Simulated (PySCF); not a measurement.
## Dipole moment and polarisability of `C[N](C)[GaH2]`

Compound: C2H8GaN.
Geometry (PBE0-D3(BJ)/def2-SVP, Å), atoms numbered from 1 in this order:
```xyz
12
C2H8GaN angstrom
C     -0.4238    1.2081    0.2296
N     -0.0383   -0.1552   -0.0248
C     -1.1435   -1.0771    0.0011
Ga     1.6838   -0.6676   -0.3432
H     -1.1533    1.5768   -0.5191
H     -0.9015    1.3229    1.2233
H      0.4500    1.8762    0.2007
H     -1.9090   -0.8248   -0.7598
H     -1.6579   -1.0768    0.9831
H     -0.8034   -2.1047   -0.1964
H      1.9083   -2.1940   -0.5956
H      2.7531    0.4727   -0.3307
```

Level: wB97X-D/def2-SVPD (PySCF), static field, nuclei fixed, core orbitals frozen in the response. The polarisability tensor in these axes (au):

```
x   78.42 -3.03 -4.20
y   -3.03 68.19  2.76
z   -4.20  2.76 53.10
```

Q: What are the eigenvalues, a third of the trace, and Δα (Δα² = ½Σ(αi − αj)² over the three pairs)?

A: Principal values 52.10, 67.51 and 80.10 au; mean 66.57 au = 9.86 Å³ = 10.98 × 10⁻⁴⁰ C²·m²/J; Δα = 24.29 au (36 % of the mean).

Q: What is the dipole moment, and where does it point?

A: (-0.63, 0.19, 0.12) D, 0.67 D in size, pointing from the negative to the positive side. Measured along this direction, the outermost atoms are H11 and H12 at the negative end and H6, H5, H9 and H8 at the positive end.

Q: Molar refractivity from α?

A: Lorentz–Lorenz: R = (4π/3)N_A α = 2.5225 cm³/(mol·Å³) × 9.86 Å³ = 24.9 cm³/mol, in the limit of long wavelengths.

Q: Find the Langevin capture rate constant for NH4+ (18.034 u) meeting this molecule (114.991 u), k = 2.342 × 10⁻⁹ cm³/s × √(α in Å³ / reduced mass in u).

A: The reduced mass is 15.59 u, so k = 1.86 × 10⁻⁹ cm³/s. The formula leaves out the permanent dipole, which adds to the capture rate.

Q: Along which axes do the principal values lie, and how far do the nuclei extend along each?

A: Largest value along (0.94, -0.28, -0.18), where the nuclei span 3.96 Å; middle along (0.30, 0.95, 0.09), 4.19 Å; least along (0.14, -0.14, 0.98), 1.78 Å. The strongest response doesn't lie along the longest of the three spans.

Q: Form Σ f/ω² (atomic units) for the 10 lowest TDDFT singlets, given as eV and f, and set it beside the mean polarisability, which is this sum over all singlets: 5.00, 0.1566; 5.97, 0.0031; 6.19, 0.0000; 6.60, 0.0167; 6.83, 0.0264; 7.04, 0.0054; 7.41, 0.0767; 7.41, 0.0006; 7.95, 0.0190; 8.22, 0.2033.

A: They add up to 8.97 au, 13.5 % of the 66.57 au; the largest single term is 4.63 au, from the state at 5.00 eV. Terms in order: 4.63, 0.06, 0.00, 0.28, 0.42, 0.08, 1.04, 0.01, 0.22, 2.23 au. Higher excitations give the rest. The strengths listed sum to 0.508.

Geometry: PBE0-D3(BJ)/def2-SVP; no solvent, vibrations or thermal averaging. The calculation is non-relativistic, for gallium too.

Cost: the TDDFT wB97X-D/def2-SVPD run behind this (12 atoms in its input) needed 2.3 min (wall time) on one thread (processor not recorded).
